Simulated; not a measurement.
Values are calculated unless marked as measured or tabulated.
All-electron atom: Cm+ in [Rn] 5f7 7s2 (the NIST ground configuration). Code: a radial shooting solver on a logarithmic mesh with Libxc functionals. Model: scalar-relativistic Kohn-Sham, PBE, spin-unpolarised, spherical densities, finite nucleus; Fermi nuclear charge, rms radius 5.8153 fm.

Radial electron density D(r) = 4 pi r^2 rho(r):

r (bohr)  D(r) (e/bohr)
0.001858          56.82
0.002538          77.66
0.003496          101.7
0.004775          123.6
0.006576          138.3
0.008984          139.4
0.01237           129.0
0.0169            123.1
0.02328           142.1
0.0318            178.7
0.04379           188.7
0.05983           159.2
0.08239           159.6
0.1126            185.5
0.155             142.0
0.2118            118.8
0.2916            134.0
0.3984            78.18
0.5487            46.34
0.7496            38.96
1.032             21.91
1.41              12.63
1.942             5.586
2.653             1.917
3.654            0.7985
4.991            0.2387
6.874           0.02567
9.391         0.0007431

D(r) has 4 maxima, at r = 0.00784, 0.0398, 0.112, 0.274 bohr, and minima at 0.0161, 0.0702, 0.195 bohr, inside which lie 1.82, 10.78, 30.14 electrons.

The calculation behind this took 0.16 s of wall time on one thread (processor not recorded).
